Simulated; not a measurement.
Reactions of AlBrH₄Si, SMILES `[SiH3][AlH][Br]`.

Calculated with an electronic-structure code (gas phase, PBE0-D4/def2-TZVP geometries, no zero-point term in ΔE). CCSD(T)/CBS adds triple-zeta CCSD(T) − MP2 to the extrapolated MP2 energy (def2 sets, frozen cores). This one scheme is used for every species. Elements past krypton have def2 core potentials. For Br, Sn, Te outer-core shells are correlated without core-valence functions, which leaves a few kJ/mol of doubt a bond. Scalar relativity is left out up to krypton. Each species was taken in one conformer, which may not be the lowest. Close contacts that the SMILES don't draw, and that count in the energies: Al···S 2.55 Å in `F[CH](S)[AlH][SiH3]`.

```tsv
reaction	HF/CBS(def2) (kcal/mol)
`[SiH3][AlH][Br]` + `C[Te][SiH](N)F` → `C[Te][AlH][SiH3]` + `N[SiH](F)Br`	-0.1
`[SiH3][AlH][Br]` + `NC([SiH3])S` → `NC([SiH3])S[SiH3]` + `[AlH2][Br]`	-12.2
`[SiH3][AlH][Br]` + `[Cl][SnH2][Br]` → `[Br][AlH][Br]` + `[SiH3][SnH2][Cl]`	-18.7
`[SiH3][AlH][Br]` + `CB(N)C[SiH3]` → `[SiH3][CH2][AlH][Br]` + `CB(N)[SiH3]`	5.0
`[SiH3][AlH][Br]` + `CCCF` → `F[CH2][AlH][Br]` + `CC[SiH3]`	5.4
`[SiH3][AlH][Br]` + `[SiH3]O[SiH3]` → `[SiH3][O][AlH][Br]` + `[SiH3][SiH3]`	-11.6
`[SiH3][AlH][Br]` + `C=CC(F)S` → `F[CH](S)[AlH][SiH3]` + `C=CBr`	56.8
`[SiH3][AlH][Br]` + `O[SiH3]` → `[SiH3][O][AlH][Br]` + SiH₄	-43.4
`[SiH3][AlH][Br]` + `O[SiH2][SiH2]S` → `[AlH2][Br]` + `O[SiH2][SiH]([SiH3])S`	1.0
`[SiH3][AlH][Br]` + `OC(F)F` → `FC(F)O[SiH3]` + `[AlH2][Br]`	-22.6
```

Give the CCSD(T)/CBS values in the same order. (An estimate is asked.)

The program gave: -1.2, -12.0, -19.8, 3.9, 4.6, -13.6, 47.8, -38.1, 0.2, -17.0 kcal/mol.

Largest T1 diagnostic: 0.013, for `F[CH](S)[AlH][SiH3]`.

Wall-clock times of runs on species here (4 to 15 atoms): PBE0-D4/def2-TZVP relaxation (28 runs), 2 s to 2.4 min each on 2 to 4 threads, plus one NVIDIA H100 GPU for 2 of the runs; PBE0-D4/def2-TZVP vibrational analysis (21 runs), 9 s to 4.4 min each on 2 to 4 threads. They ran on various AMD EPYC, Arm Neoverse and Intel Xeon processors (where recorded). Some hosts and some GPUs were shared, and the program was a development build.
